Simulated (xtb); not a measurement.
xtb input:

```bash
xtb mol.xyz --gfnff --opt tight --chrg 0 --uhf 2
```
mol.xyz:
```
4

C     -0.00000000    -0.00000000    -1.94831721
C     -0.00000000    -0.00000000    -0.64335194
C      0.00000000     0.00000000     0.64335194
C      0.00000000     0.00000000     1.94831721
```

Task: Predict the final energy.

Result: -1.09558 Eh (GFN-FF).
